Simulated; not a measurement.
Start from `C=COC(C)C` and change one atom or group to get `CC(C)[O][InH][NH2]`.

PBE0-D4/def2-TZVP geometries, multiplicity 1. Each molecule was computed in one conformer, which needn't be the lowest.

Elements past krypton have def2 core potentials.

| property | `C=COC(C)C` |
| --- | --- |
| HOMO–LUMO gap (PBE0/def2-TZVPP) / eV | 7.46 |
| HOMO energy (B3LYP/def2-TZVPP) / eV | -6.36 |
| LUMO energy (PBE/def2-TZVPP) / eV | -0.13 |
| LUMO energy (PBE0/def2-TZVPP) / eV | 0.88 |
| HOMO energy (PBE/def2-TZVPP) / eV | -5.38 |
| ideal-gas entropy at 298 K and 1 bar (rigid rotor, harmonic PBE0-D4/def2-TZVP) / J/(mol·K) | 342 |

(1) Give the same properties after the change, and the shifts. (Estimate.)

Answers

(1) The calculation gave: 
```tsv
property	`CC(C)[O][InH][NH2]`	shift
HOMO–LUMO gap (PBE0/def2-TZVPP) / eV	6.15	-1.31
HOMO energy (B3LYP/def2-TZVPP) / eV	-6.77	-0.41
LUMO energy (PBE/def2-TZVPP) / eV	-1.55	-1.42
LUMO energy (PBE0/def2-TZVPP) / eV	-0.85	-1.73
HOMO energy (PBE/def2-TZVPP) / eV	-5.58	-0.20
ideal-gas entropy at 298 K and 1 bar (rigid rotor, harmonic PBE0-D4/def2-TZVP) / J/(mol·K)	421	79
```

With PBE0 the HOMO falls by 0.42 eV and the LUMO falls by 1.73 eV, so the gap narrows by about 1.31 eV. PBE moves the HOMO by -0.20 eV and ωB97M-V by -0.53 eV. Modes under 60 cm⁻¹, often nearly free rotors, make the harmonic entropy too high.

B3LYP here is the variant with VWN-RPA as its local correlation; programs differ in this.

Positive LUMOs are unbound, so they and the gaps depend on the basis.

Wall times of runs on species here (16 atoms): PBE0-D4/def2-TZVPP single point (2 runs), 2.1 to 3.1 s each; B97M-V/def2-TZVPP single point (2 runs), 2.9 to 3 s each; wB97M-V/def2-TZVPP single point (2 runs), 6 to 6.5 s each; PBE0-D4/def2-TZVP relaxation (2 runs), 9 to 34 s each; PBE0-D4/def2-TZVP vibrational analysis (2 runs), 2.5 min each. They ran on one NVIDIA H100 GPU, with 2 threads of AMD EPYC 7R13. The hosts and some GPUs were shared, so the times are rough. The program was a development build.
